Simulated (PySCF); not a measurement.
H2Zn, charge +1, doublet, at a GFN2-xTB geometry (such geometries of metal compounds can be far from the true shape) (a state made from the parent by changing its charge; the spin is typed, not shown lowest); PBE0/6-31G*, TDA run with PySCF.

A correct input:

PySCF was given this input:
```python
from pyscf import gto, scf, dft, tdscf

mol = gto.M(
    atom='''
Zn    0.00000000    0.00000000    0.00000000
H    -0.00000000   -0.00000000   -1.56522346
H     0.00000000    0.00000000    1.56522346
''',
    basis='6-31g*',
    charge=1,
    spin=1,
    verbose=4,
)

mf = dft.UKS(mol)
mf.xc = 'pbe0'
mf.kernel()
td = mf.TDA()
td.nstates = 5
td.kernel()
td.analyze()
```

It converges to -1779.57333 Eh.

Edit:
```diff
 ''',
-    basis='6-31g*',
+    basis='sto-3g',
     charge=1,
```

Q: Predict the outcome of the edited job.

A: A minimal basis was used for excited states. The run ends without an error and gives excitation energies of 0.06, 0.30, 0.50, 0.73, 1.00 eV, where the correct input gives 2.22, 5.52, 5.52, 5.53, 5.53 eV. In STO-3G the SCF settles on a different electronic state (Mulliken charge on Zn 1.01, against 0.74 in 6-31G*), so these are not the same transitions shifted down; the near-zero first root is a warning sign.

Edit:
```diff
 mf.kernel()
-td = mf.TDA()
+td = mf.TDDFT_TDA()
 td.nstates = 5
```

Q: What happens when this is run?

A: The class name is misspelt. The run stops with an error: `AttributeError: 'UKS' object has no attribute 'TDDFT_TDA'`.

Edit:
```diff
 td.nstates = 5
+td.analyze()
 td.kernel()
-td.analyze()
```

Q: What happens when this is run?

A: td.analyze() was called ahead of td.kernel(). The run stops with an error: `TypeError: unsupported operand type(s) for *: 'NoneType' and 'float'`.
